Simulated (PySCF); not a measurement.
A GIAO shielding run with PySCF 2.14.0 with density-fitted response routines (density fitting, non-relativistic, gas phase) on `CC[Si@@H](OC)O[SiH2]C`, C4H14O2Si2:

```
$ OMP_NUM_THREADS=1 python probes_run.py task.json out

{"job": {"kind": "nmr", "xc": "PBE0", "basis": "pcSseg-1"}, "charge": 0, "multiplicity": 1}
C     -2.123475    -1.376087    -0.231474
C     -2.025935    -0.267767    -1.276265
Si    -0.586391     0.930666    -0.999159
O     -0.854077     1.539065     0.481237
C      0.021000     2.306116     1.256743
O      0.859000     0.187686    -1.071804
Si     1.985016    -0.906166    -0.657861
C      2.214119    -0.957711     1.226773
H     -1.206956    -1.962452    -0.210498
H     -2.953826    -2.045666    -0.453733
H     -2.281413    -0.949818     0.756307
H     -1.911867    -0.715147    -2.263591
H     -2.964118     0.285556    -1.296306
H     -0.440640     1.959929    -2.026991
H     -0.014813     3.352184     0.943836
H      1.046825     1.945998     1.157838
H     -0.293700     2.230476     2.298828
H      1.543808    -2.210945    -1.160798
H      3.188898    -0.420552    -1.335396
H      1.260057    -1.057777     1.738607
H      2.837891    -1.795348     1.524628
H      2.690186    -0.052854     1.598232
```

Hardware: 1 thread of an Arm Neoverse V1, shared host. The job also computes population analyses, field gradients.

Question: How large is the calculation?

Answer: 82 electrons, 220 basis functions and 1188 auxiliary functions.

Question: How long does it take, and how much memory does it need?

Answer: 41 s of wall time, with 13 SCF cycles and 4 response iterations; peak memory 1 GiB. Times on a shared host scatter by some tens of per cent.
